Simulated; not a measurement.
Calculated with a radial shooting solver on a logarithmic mesh with Libxc functionals: scalar-relativistic Kohn-Sham, LDA (Slater exchange, Perdew-Wang correlation), spin-polarised, spherical densities, finite nucleus; open shells are filled with parallel spins first (spin-orbit coupling, left out, can overturn this in heavy ions); Fermi nuclear charge, rms radius of each element as measured or else 0.836 A^(1/3) + 0.57 fm. Response by self-consistent Sternheimer equations with the Hartree and adiabatic LDA kernel, the relativistic mass of each level held fixed and spin-orbit coupling left out. For heavy and open-shell atoms this level of theory can miss by tens of per cent. Estimate the static dipole polarisabilities of Sb ([Kr] 4d10 5s2 5p3) and Rn ([Rn]) and the C6 coefficients of the three pairs.

Answer. alpha = 47.31 and 35.63 bohr^3; C6 = 519.0 (Sb-Sb), 470.9 (Sb-Rn), 440.4 (Rn-Rn) hartree bohr^6.

Of two timed runs behind this, the shorter took 2.5 s of wall time and the longer 3.8 s, on one thread (processor not recorded).
